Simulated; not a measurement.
Values are calculated unless marked as measured or tabulated.
Orbital eigenvalues (eV) of neutral californium, [Rn] 5f10 7s2, at several levels of relativity; Dirac values are averaged over j with weights 2j + 1. Spin-unpolarised spherical Kohn-Sham, BLYP, point nucleus unless stated (finite: rms radius 5.8435 fm), a radial shooting solver on a logarithmic mesh with Libxc functionals. A level marked "c x" has the speed of light scaled by that factor and shares open shells by 2j + 1; other Dirac levels either fill j = l - 1/2 first or share by 2j + 1.

[
 {"shell": "3d", "non-rel.": "-4302.0", "Dirac, 2j+1 shares": "-4274.8", "Dirac, 2j+1 shares, finite nucleus": "-4275.4", "Dirac, c x 1.5": "-4295.4", "change of magnitude, last against first (%)": "-0.15"},
 {"shell": "4s", "non-rel.": "-1343.0", "Dirac, 2j+1 shares": "-1759.7", "Dirac, 2j+1 shares, finite nucleus": "-1755.6", "Dirac, c x 1.5": "-1492.4", "change of magnitude, last against first (%)": "+11.12"},
 {"shell": "4p", "non-rel.": "-1199.9", "Dirac, 2j+1 shares": "-1354.3", "Dirac, 2j+1 shares, finite nucleus": "-1354.3", "Dirac, c x 1.5": "-1258.4", "change of magnitude, last against first (%)": "+4.88"},
 {"shell": "4d", "non-rel.": "-932.01", "Dirac, 2j+1 shares": "-921.87", "Dirac, 2j+1 shares, finite nucleus": "-922.05", "Dirac, c x 1.5": "-928.99", "change of magnitude, last against first (%)": "-0.32"},
 {"shell": "4f", "non-rel.": "-558.17", "Dirac, 2j+1 shares": "-511.98", "Dirac, 2j+1 shares, finite nucleus": "-512.11", "Dirac, c x 1.5": "-538.79", "change of magnitude, last against first (%)": "-3.47"},
 {"shell": "5s", "non-rel.": "-290.32", "Dirac, 2j+1 shares": "-400.26", "Dirac, 2j+1 shares, finite nucleus": "-399.15", "Dirac, c x 1.5": "-329.29", "change of magnitude, last against first (%)": "+13.42"},
 {"shell": "5p", "non-rel.": "-232.62", "Dirac, 2j+1 shares": "-269.28", "Dirac, 2j+1 shares, finite nucleus": "-269.30", "Dirac, c x 1.5": "-246.20", "change of magnitude, last against first (%)": "+5.84"},
 {"shell": "5d", "non-rel.": "-130.52", "Dirac, 2j+1 shares": "-125.55", "Dirac, 2j+1 shares, finite nucleus": "-125.61", "Dirac, c x 1.5": "-128.52", "change of magnitude, last against first (%)": "-1.53"},
 {"shell": "6s", "non-rel.": "-37.631", "Dirac, 2j+1 shares": "-55.782", "Dirac, 2j+1 shares, finite nucleus": "-55.575", "Dirac, c x 1.5": "-43.490", "change of magnitude, last against first (%)": "+15.57"},
 {"shell": "6p", "non-rel.": "-22.155", "Dirac, 2j+1 shares": "-25.342", "Dirac, 2j+1 shares, finite nucleus": "-25.358", "Dirac, c x 1.5": "-23.037", "change of magnitude, last against first (%)": "+3.98"},
 {"shell": "5f", "non-rel.": "-11.850", "Dirac, 2j+1 shares": "-3.6965", "Dirac, 2j+1 shares, finite nucleus": "-3.7258", "Dirac, c x 1.5": "-8.1617", "change of magnitude, last against first (%)": "-31.13"},
 {"shell": "7s", "non-rel.": "-3.1519", "Dirac, 2j+1 shares": "-3.9067", "Dirac, 2j+1 shares, finite nucleus": "-3.8973", "Dirac, c x 1.5": "-3.3724", "change of magnitude, last against first (%)": "+7.00"}
]

Timing: 4 timed runs behind this took 0.19 to 0.3 s of wall time each, on one thread of Arm Neoverse N1. The hosts were shared with other jobs, which can slow a run.
